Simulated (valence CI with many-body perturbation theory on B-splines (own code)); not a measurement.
# Rf XXIV: key properties

Method: configuration interaction combined with many-body perturbation theory (CI+MBPT): three valence electrons over a frozen Dirac-Fock core [Xe] 4f14 5d10, radial functions for each j: 7 s, 7 p, 7 d, 7 f, 4 g, 2 h, with the one-electron correlation potential Σ1 (screened to all orders), the two-electron term Σ2, the three-electron term Σ3, Breit, model QED; selected single and double excitations, second order for the rest, scaled by the run's own slope (own B-spline code, finite nucleus).

No measured spectrum was set against this ion. As an estimate, terms of the open shell hold to a few per cent of their energy, and close levels can change places; configurations with another count of f electrons can be misplaced by thousands of cm⁻¹. Excitations out of the core, of the other parity, are not computed and may begin above about 131 eV (a cautious bound); beyond it only levels of the ground parity were kept, without lifetimes. The start configuration was taken from a lighter ion of the sequence.

Levels are named by their leading jj configuration (3d3/2^4 stands for four electrons in 3d with j = 3/2), which in mixed levels can hold well under half, so a name can repeat and another be missing.

Rates and lifetimes use the calculated energies. Strong lines usually hold to 10 to 20 %, long lifetimes can be off by a factor of two.

(1) What is the ground level?

(2) Where does the other parity begin?

(3) How well does LS coupling describe the low levels?

(4) What is the ionisation energy?

(5) Among levels below 1052700 cm⁻¹, which E1 lines absorb most strongly from the ground level?

(6) Name the longest-lived excited levels whose lifetime is computed, and their main decay.

Results:

(1) (5f5/2 6s^2) J=5/2, composition 99 % 5f6s² ²F°, g = 0.855.

(2) At (5f5/2^2 6s) J=7/2, 57096 cm⁻¹.

(3) Among the lowest 20 levels the leading LS term, summed over configurations, holds 65 % on average. For single configurations the figures are 65 % in LS and 93 % in jj coupling. Terms mix most in the J = 3/2 level at 133230 cm⁻¹, where the leading one holds 32 %.

(4) 537.19 eV.

(5) to (5f5/2 6s 6p3/2) J=7/2 at 14.13 nm, f = 0.688; to (5f5/2 6s 6p3/2) J=5/2 at 14.38 nm, f = 0.479; to (5f5/2 6s 6p3/2) J=3/2 at 14.08 nm, f = 0.323.

(6) (5f5/2^2 6s) J=1/2 at 107790 cm⁻¹ lives 241 ms, mostly by M1 to (5f5/2^2 6s) J=3/2; (5f5/2 5f7/2 6s) J=11/2 at 126740 cm⁻¹ lives 9.35 ms, mostly by M1 to (5f5/2 5f7/2 6s) J=9/2; (5f5/2 5f7/2 6s) J=13/2 at 116050 cm⁻¹ lives 5.34 ms, mostly by M1 to (5f5/2 5f7/2 6s) J=11/2.

Cost: the run behind this needed 4.4 min of wall time on one thread of Intel Xeon at 2.3 GHz. The host was shared with other jobs.
